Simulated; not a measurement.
Isolated molecules relaxed with PBE0-D4/def2-TZVP; ΔE leaves out vibrations. CBS: MP2 limit from def2 TZ/QZ plus the TZ coupled-cluster correction, frozen cores. Functionals use def2-TZVPP. B3LYP here is the variant with VWN-RPA as its local correlation; programs differ in this. One conformer a species, not always the lowest.

`CCBO` + `CC(C)C(C)S` → `CC(C)BO` + `CCC(C)S`  (formal exchange of groups at a B–C bond)

```tsv
level	ΔE (kcal/mol)
BLYP-D4	0.2
B3LYP-D4	0.3
PBE-QIDH	0.6
BLYP	-0.7
r2SCANh	0.4
RPA@PBE/def2-TZVPP	0.7
MP2/def2-SVP	0.6
MP2/CBS(def2)	1.1
```

(1) What does CCSD(T)/CBS give? (Estimate.)

Largest T1 diagnostic among the species: 0.011.

Answers

(1) Computed: +0.9 kcal/mol. The listed levels differ from it by -0.7, -0.6, -0.3, -1.6, -0.5, -0.2, -0.3, 0.2 kcal/mol.

In def2-TZVPP, CCSD(T) changes the Hartree–Fock value by +1.5 kcal/mol (the triples alone add +0.2 kcal/mol) and MP2 changes it by +1.7 kcal/mol. Leaving LDA and LC-ωPBE aside and taking each functional with its dispersion term where it has one, the values, not all of them listed here, spread over 0.7 kcal/mol, from B2PLYP to B97M-V. LDA lies +1.3 kcal/mol from PBE without D4.

CCSD(T)/CBS has its own doubt, a few kJ/mol and more with outer-core shells, so smaller differences from it don't rank the levels.

Wall-clock times of runs on species here: PBE0-D4/def2-TZVP vibrational analysis (3 runs), 3.2 to 4.3 min each. They ran on 2 to 4 threads of Arm Neoverse V1 or Intel Xeon (where recorded). Some shared hosts; development build.
